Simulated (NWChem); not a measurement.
# C$_{2}$H$_{9}$AlS; SMILES of its parts S.[CH3][AlH][CH3]

```xyz
13

Al    -0.0330    -0.7521     0.5205
H     -0.0227    -0.5982     2.1203
C      1.6285    -1.3106    -0.3861
H      1.7669    -2.4010    -0.2742
H      2.5289    -0.8378     0.0404
H      1.6223    -1.1090    -1.4709
C     -1.7760    -1.0684    -0.3583
H     -2.0677    -2.1281    -0.2452
H     -1.7566    -0.8681    -1.4437
H     -2.5981    -0.4764     0.0792
S      0.1727     1.8295     0.1321
H     -0.2646     1.8947    -1.1457
H     -1.0350     2.1673     0.6356
```
Atoms are numbered in this order, from 1.

Structure relaxed at the PBE0/def2-SVP level. Not confirmed as a minimum by frequencies.

Question: Give the principal values of the shielding tensors (ppm) of Al1, C3, C7, S11 from KT2/pcSseg-1, GIAO (NWChem), with their diamagnetic and paramagnetic parts as GIAO splits them.

Answer: 
```tsv
atom	σ11	σ22	σ33	isotropic	diamagnetic	paramagnetic
Al1	333.1	373.2	414.8	373.7	799.5	-425.8
C3	190.6	193.2	196.5	193.4	251.4	-57.9
C7	184.0	189.7	193.6	189.1	251.2	-62.2
S11	549.4	650.0	784.1	661.2	1057.9	-396.7
```
